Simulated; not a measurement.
`NB(F)/C=C/[SiH3]` + H₂ → `C=C[SiH3]` + `NBF`  (hydrogenolysis of a C–B bond)

Program: an electronic-structure code. Geometries: PBE0-D4/def2-TZVP. ΔE: electronic, gas phase. CCSD(T)/CBS is the MP2 limit (def2-TZVPP, def2-QZVPP) plus CCSD(T) − MP2 in def2-TZVPP, frozen cores. This one scheme is used for every species. DFT in def2-TZVPP. HSE06 is defined as in plane-wave codes. Each species was taken in one conformer, which may not be the lowest.

`NB(F)/C=C/[SiH3]`:

Z-matrix (Å, degrees):
```
Si
C 1 1.861
H 1 1.487 2 109.1
H 1 1.489 2 110.8 3 120.4
H 1 1.489 2 110.8 3 -120.4
C 2 1.339 1 124.1 3 0.0
H 2 1.091 1 118.6 3 -179.9
B 6 1.558 2 122.7 1 -180.0
H 6 1.091 2 118.2 1 0.0
F 8 1.344 6 119.2 2 0.0
N 8 1.395 6 122.8 2 -180.0
H 11 1.004 8 122.9 6 0.0
H 11 1.006 8 122.6 6 -180.0
```

H₂:

Cartesian coordinates in Å:
```
H -0.277 -0.055 -0.244
H 0.277 0.055 0.244
```

`C=C[SiH3]`:

Cartesian coordinates in Å:
```
C 0.944 -1.214 -0.141
C 0.331 -0.284 0.586
Si -0.814 0.986 -0.146
H 0.806 -1.281 -1.217
H 1.610 -1.949 0.302
H 0.512 -0.270 1.660
H -2.174 0.878 0.449
H -0.900 0.770 -1.614
H -0.317 2.363 0.121
```

`NBF`:

```xyz
6

N     0.183    0.681   -0.183
B    -0.211   -0.605    0.165
F     0.721   -1.542    0.370
H    -0.476    1.420   -0.348
H     1.148    0.947   -0.290
H    -1.365   -0.899    0.286
```

```json
{"level": "revPBE-D4", "ΔE (kJ/mol)": "4.7"}
{"level": "r2SCANh-D4", "ΔE (kJ/mol)": "-0.3"}
{"level": "HSE06-D4", "ΔE (kJ/mol)": "-3.2"}
{"level": "B2PLYP", "ΔE (kJ/mol)": "-10.2"}
{"level": "PBE-QIDH", "ΔE (kJ/mol)": "-6.3"}
{"level": "r2SCAN", "ΔE (kJ/mol)": "-0.6"}
{"level": "r2SCANh", "ΔE (kJ/mol)": "-2.4"}
{"level": "CCSD/def2-SVP", "ΔE (kJ/mol)": "-11.8"}
```

Q: What does CCSD(T)/CBS give? (Best estimate.)

A: the program gave: -4.7 kJ/mol. The listed levels differ from it by 9.4, 4.4, 1.5, -5.5, -1.6, 4.1, 2.3, -7.1 kJ/mol.

Largest T1 diagnostic among the species: 0.012.

The D4 term adds +9.3 kJ/mol with B3LYP and +5.3 kJ/mol with PBE0; it sums over pairs of atoms, weighted by their polarisabilities, and B3LYP, whose exchange is more repulsive, gets the larger term. From r2SCAN to r2SCAN0 (25 % exact exchange), in def2-TZVPP and without D4, ΔE moves by −4.2 kJ/mol. Leaving LDA and LC-ωPBE aside and taking each functional with its dispersion term where it has one, the values spread over 14.9 kJ/mol, from B2PLYP to revPBE-D4. LDA lies +10.0 kJ/mol from PBE without D4.

B3LYP here is the variant with VWN-RPA as its local correlation; programs differ in this.

CCSD(T)/CBS has its own doubt, a few kJ/mol and more with outer-core shells, so smaller differences from it don't rank the levels.

Wall times of runs on species here (2 to 13 atoms): CCSD(T)/def2-SVP single point (4 runs), 0.1 to 9 s each on 2 to 4 threads; PBE-D4/def2-TZVPP single point (4 runs), 0.1 to 2.7 s each on 2 to 4 threads; HSE06-D4/def2-TZVPP single point (2 runs), 0.55 to 2.2 s each on 2 threads; PBE0-D4/def2-TZVP relaxation (4 runs), 0.15 to 30 s each on 2 to 4 threads; MP2/def2-QZVPP single point (2 runs), 12 to 29 s each on 2 to 4 threads; CCSD(T)/def2-QZVPP single point (2 runs), 0.15 s to 2.8 min each on 2 threads. The processor was Intel Xeon at 2.6 GHz (where recorded). Some hosts were shared, and the program was a development build.
